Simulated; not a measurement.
A set of 12 reactions (redistribution), with CCSD(T)/CBS values in kJ/mol:

```json
{"reaction": "`CS[SiH](O)F` + `C[O][In]([SH])[SH]` → `CS[SiH](O)S` + `C[O][In]([F])[SH]`", "ΔE": "121.7"}
{"reaction": "`COB(F)[SiH2]F` + `[CH3][GeH]([F])[Cl]` → `COB(F)Cl` + `[CH3][GeH]([F])[SiH2]F`", "ΔE": "-22.9"}
{"reaction": "`[BH2][AlH][O]C` + `CS[SiH2]BO` → `[BH2][AlH][S]C` + `CO[SiH2]BO`", "ΔE": "-19.2"}
{"reaction": "`C=C[Si@@H](N)O[Si@H](N)Cl` + `CN[SiH](N)F` → `N[Si@H](F)N[Si@@H](N)Cl` + `C=C[SiH](N)OC`", "ΔE": "73.3"}
{"reaction": "`[CH3][AlH][SiH2]Br` + `F[SiH2]CC[SiH3]` → `[CH3][AlH][CH2][SiH2]F` + `[SiH3]C[SiH2]Br`", "ΔE": "-83.0"}
{"reaction": "`F[SiH2]S[SiH](F)F` + `[SiH3]N[SiH](Cl)Cl` → `F[SiH](F)N[SiH](Cl)Cl` + `F[SiH2]S[SiH3]`", "ΔE": "-21.7"}
{"reaction": "`[OH][Mg][F]` + `[OH][GaH][OH]` → `[F][MgH]` + `[OH][Ga]([OH])[OH]`", "ΔE": "65.7"}
{"reaction": "`C[Si]1(Cl)CS1` + `C[Se][Al]([F])[F]` → `C[Si]1(F)CS1` + `C[Se][Al]([F])[Cl]`", "ΔE": "-16.6"}
{"reaction": "`O[SiH2]S[SiH3]` + `C#[C][GeH3]` → `C#C[SiH2]S[SiH3]` + `[OH][GeH3]`", "ΔE": "59.9"}
{"reaction": "`[OH][Ge]([OH])([SiH3])[GeH3]` + `CO[SiH]` → `[SiH]O[SiH3]` + `[CH3][Ge]([OH])([OH])[GeH3]`", "ΔE": "-175.5"}
{"reaction": "`C[O][In]([F])[Cl]` + `CC(C)(C)[O][Ge][F]` → `CC(C)(C)[O][In]([F])[Cl]` + `C[O][Ge][F]`", "ΔE": "-15.0"}
{"reaction": "`[CH3][SnH]([OH])[F]` + `N=C([SiH3])CCl` → `[OH][SnH]([F])[CH2]Cl` + `CC(=N)[SiH3]`", "ΔE": "19.8"}
```

Program: an electronic-structure code. Geometries: PBE0-D4/def2-TZVP. ΔE: electronic, gas phase. CBS: MP2 limit from def2 TZ/QZ plus the TZ coupled-cluster correction, frozen cores. This one scheme is used for every species. DFT in def2-TZVPP. B3LYP here is the variant with VWN-RPA as its local correlation; programs differ in this. def2 core potentials past Kr. For Br, Ga, Ge, In, Mg, Se, Sn outer-core shells are correlated without core-valence functions, which leaves a few kJ/mol of doubt a bond. Scalar relativity is left out up to krypton. Each species was taken in one conformer, which may not be the lowest. Close contacts that the SMILES don't draw, and that count in the energies: Br···Al 2.67 Å in `[CH3][AlH][SiH2]Br`.

**Question.** Give the mean, mean absolute and largest difference (level minus CCSD(T)/CBS, kJ/mol) for: PBE-D4, r2SCAN-D4, B3LYP-D4, ωB97X-V, B2PLYP, PBE, r2SCAN, B3LYP, HF/def2-TZVPP, CCSD/def2-TZVPP, CCSD(T)/def2-TZVPP, HF/def2-QZVPP, MP2/def2-QZVPP, SCS-MP2/def2-QZVPP. (Best estimate.)

**Answer.** Computed: 
| level | mean | mean absolute | largest |
| --- | --- | --- | --- |
| PBE-D4 | 2.3 | 8.8 | 32.6 |
| r2SCAN-D4 | 0.5 | 2.7 | 11.4 |
| B3LYP-D4 | 1.3 | 3.4 | 13.7 |
| ωB97X-V | 0.4 | 3.6 | 10.1 |
| B2PLYP | 0.5 | 1.9 | 4.9 |
| PBE | 2.4 | 8.1 | 32.7 |
| r2SCAN | 0.5 | 2.6 | 11.3 |
| B3LYP | 1.5 | 2.7 | 13.7 |
| HF/def2-TZVPP | -1.3 | 7.8 | -16.4 |
| CCSD/def2-TZVPP | 0.1 | 2.4 | -7.8 |
| CCSD(T)/def2-TZVPP | 0.1 | 2.1 | -9.4 |
| HF/def2-QZVPP | -1.3 | 7.7 | -18.0 |
| MP2/def2-QZVPP | -0.7 | 3.2 | -11.6 |
| SCS-MP2/def2-QZVPP | -0.6 | 2.6 | -9.5 |

The largest T1 diagnostic in the set is 0.016, for `C[O][In]([F])[SH]` (customary mark 0.02).

CCSD(T)/CBS is a level of theory with its own doubt, and the functionals carry their triple-zeta basis error, so these figures describe this set and don't rank the functionals.

Wall-clock times of runs on species here (3 to 17 atoms): PBE-D4/def2-TZVPP single point (48 runs), 0.4 to 19 s each on 2 to 4 threads, plus one NVIDIA H100 GPU for 8 of the runs; B3LYP-D4/def2-TZVPP single point (48 runs), 0.55 to 23 s each on 2 to 4 threads, plus one NVIDIA H100 GPU for 8 of the runs; wB97X-V/def2-TZVPP single point (48 runs), 1 to 31 s each on 2 to 4 threads, plus one NVIDIA H100 GPU for 8 of the runs; CCSD(T)/def2-QZVPP single point (5 runs), 6.5 to 29 s each on 2 to 4 threads, plus one NVIDIA H100 GPU for 2 of the runs; PBE0-D4/def2-TZVP relaxation (48 runs), 2.2 s to 3.5 min each on 2 to 4 threads, plus one NVIDIA H100 GPU for 9 of the runs; PBE0-D4/def2-TZVP vibrational analysis (27 runs), 5.5 s to 8.5 min each on 2 to 4 threads, plus one NVIDIA H100 GPU for one of the runs. They ran on various AMD EPYC, Arm Neoverse and Intel Xeon processors (where recorded). Some hosts and some GPUs were shared with other jobs. The program was a development build.
